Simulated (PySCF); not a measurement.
Geometries of 2 isomers of C3H6SSi, from PySCF, PBE0-D3(BJ)/def2-SVP geometry optimisation, gas phase. One conformer each, no zero-point energy, no frequencies.

Question: Which isomer lies lower at this level?
A.
```xyz
11
angstrom
C      1.966   -0.489    0.403
C      0.659   -0.404    0.150
C     -0.136    0.811   -0.299
Si    -1.798   -0.083   -0.164
S     -0.516   -1.756    0.311
H      2.430   -1.420    0.736
H      2.604    0.389    0.277
H      0.007    1.683    0.357
H      0.119    1.111   -1.329
H     -2.701    0.356    0.940
H     -2.602   -0.232   -1.412
```
B.
```xyz
11
angstrom
C      2.082    1.520   -0.437
C      1.562    0.492   -0.044
Si     0.724   -1.035    0.535
S     -1.205   -0.576    1.330
C     -1.953    0.213   -0.133
H      2.550    2.426   -0.780
H      1.491   -1.658    1.647
H      0.631   -1.965   -0.629
H     -1.367    1.086   -0.453
H     -2.051   -0.498   -0.966
H     -2.955    0.546    0.168
```

Answer: A. That is `C=C1C[SiH2]S1`, 24.6 kcal/mol below the other.

| SMILES | atoms numbered as above | E (Eh) | relative (kcal/mol) | relative (kJ/mol) | dipole (D) |
| --- | --- | --- | --- | --- | --- |
| C=C1C[SiH2]S1 | [CH2:1]=[C:2]1[CH2:3][SiH2:4][S:5]1 | -804.90597 | 0.0 | 0.0 | 1.89 |
| C#C[SiH2]SC | [CH:1]#[C:2][SiH2:3][S:4][CH3:5] | -804.86676 | 24.6 | 102.9 | 1.79 |

As drawn, the lower has a four-membered ring and a C=C bond outside aromatic rings, which the higher lacks; the higher has a C≡C bond, which the lower lacks.

Timing: of two timed runs behind this (PBE0-D3(BJ)/def2-SVP geometry optimisation; inputs of 11 atoms), the shorter needed 28 s of wall time and the longer 37 s, on one thread of Arm Neoverse N1 (where recorded). Some hosts were shared, so the times are rough.
